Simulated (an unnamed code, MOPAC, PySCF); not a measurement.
C$_{2}$H$_{4}$BiF$_{3}$O$_{2}$, SMILES `[OH][Bi]([OH])[CH2]C(F)(F)F`, neutral singlet in the gas phase. In the def2 sets core potentials replace the inner electrons of Bi.

Cartesian coordinates (Å):
SMILES: [OH][Bi]([OH])[CH2]C(F)(F)F
```xyz
12

O     -2.3408    -1.4711    -0.6593
Bi    -1.2166    -0.9770     1.0350
O     -1.7279     1.0408     1.0698
C      0.7228    -0.7130    -0.2041
C      1.4577     0.5553     0.0615
F      0.7506     1.6327    -0.3464
F      2.6389     0.6238    -0.5600
F      1.6984     0.7248     1.3721
H     -2.6612    -0.6527    -1.0634
H     -1.1157     1.5640     0.5351
H      1.3848    -1.5631     0.0153
H      0.4091    -0.7645    -1.2557
```
Charge 0, spin multiplicity 1.

All levels are single points at this geometry (PBE0-D3(BJ)/def2-SVP); Pople sets use spherical d functions. Orbital energies aren't observables, and empty levels follow the basis.

HF/6-31G* (LANL2DZ on Bi) in PySCF gives dipole (D) = 2.60.

### Question
Estimate the dipole (D) from each of these levels: B3LYP-D3(BJ)/def2-TZVP in the unnamed code; CAM-B3LYP-D3(BJ)/def2-TZVP in the unnamed code; PBE-D3(BJ)/def2-TZVP in the unnamed code; B3LYP/6-31G* (LANL2DZ on Bi) in PySCF; AM1 in MOPAC; PM3 in MOPAC; PM6 in MOPAC; PM7 in MOPAC.

### Answer

```
level                                  dipole (D)
-------------------------------------  ----------
B3LYP-D3(BJ)/def2-TZVP in unnamed            2.16
CAM-B3LYP-D3(BJ)/def2-TZVP in unnamed        2.26
PBE-D3(BJ)/def2-TZVP in unnamed              1.92
B3LYP/6-31G* (LANL2DZ on Bi) in PySCF        1.93
AM1 in MOPAC                                 5.74
PM3 in MOPAC                                 3.41
PM6 in MOPAC                                 3.08
PM7 in MOPAC                                 3.38
```
